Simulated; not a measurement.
Reaction (ligand exchange at the Si–C bond): `NC[SiH2]BF` + NH₃ → `N[SiH2]BF` + CH₃NH₂

Program: an electronic-structure code. Geometries: PBE0-D4/def2-TZVP. ΔE: electronic, gas phase. CCSD(T)/CBS is the MP2 limit (def2-TZVPP, def2-QZVPP) plus CCSD(T) − MP2 in def2-TZVPP, frozen cores. This one scheme is used for every species. DFT in def2-TZVPP. B3LYP here is the variant with VWN-RPA as its local correlation; programs differ in this. One conformer a species, not always the lowest.

```
             level  ΔE (kJ/mol)  difference from CCSD(T)/CBS
            PBE-D4        -45.5                          7.3
         r2SCAN-D4        -52.6                          0.2
           PBE0-D4        -49.4                          3.4
          B3LYP-D4        -54.8                         -2.0
           ωB97X-V        -53.8                         -1.0
           ωB97M-V        -52.8                          0.0
            B2PLYP        -57.8                         -5.0
               PBE        -48.1                          4.7
            r2SCAN        -53.5                         -0.7
              PBE0        -51.8                          1.0
             B3LYP        -58.9                         -6.1
     HF/def2-TZVPP        -70.1                        -17.3
    MP2/def2-TZVPP        -54.3                         -1.5
SCS-MP2/def2-TZVPP        -57.5                         -4.7
   CCSD/def2-TZVPP        -55.1                         -2.3
CCSD(T)/def2-TZVPP        -52.5                          0.3
     HF/def2-QZVPP        -70.7                        -17.9
    MP2/def2-QZVPP        -54.7                         -1.9
SCS-MP2/def2-QZVPP        -57.9                         -5.1
      HF/CBS(def2)        -70.8                        -18.0
     MP2/CBS(def2)        -54.6                         -1.8
    CCSD/CBS(def2)        -55.4                         -2.6
       CCSD(T)/CBS        -52.8                            0
```

Largest T1 diagnostic among the species: 0.013.

The D4 term adds +4.0 kJ/mol with B3LYP and +2.4 kJ/mol with PBE0; it sums over pairs of atoms, weighted by their polarisabilities, and B3LYP, whose exchange is more repulsive, gets the larger term. From PBE to PBE0 (25 % exact exchange), in def2-TZVPP and without D4, ΔE moves by −3.7 kJ/mol. In def2-TZVPP, CCSD(T) changes the Hartree–Fock value by +17.6 kJ/mol (the triples alone add +2.6 kJ/mol) and MP2 changes it by +15.7 kJ/mol.

CCSD(T)/CBS has its own doubt, a few kJ/mol and more with outer-core shells, so smaller differences from it don't rank the levels.

Wall-clock times of runs on species here (4 to 12 atoms): PBE-D4/def2-TZVPP single point (4 runs), 1.1 to 2.8 s each on 2 to 4 threads; B3LYP-D4/def2-TZVPP single point (4 runs), 0.83 to 4.3 s each on 2 to 4 threads; B97M-V/def2-TZVPP single point (3 runs), 1.2 to 10 s each on 2 threads; CCSD(T)/def2-QZVPP single point, 10 s on 2 threads; PBE0-D4/def2-TZVP relaxation (4 runs), 2.4 to 44 s each on 2 to 4 threads; CCSD(T)/def2-TZVPP single point (4 runs), 1.6 s to 2.1 min each on 2 to 4 threads. They ran on various AMD EPYC and Arm Neoverse processors (where recorded). Some hosts were shared, and the program was a development build.
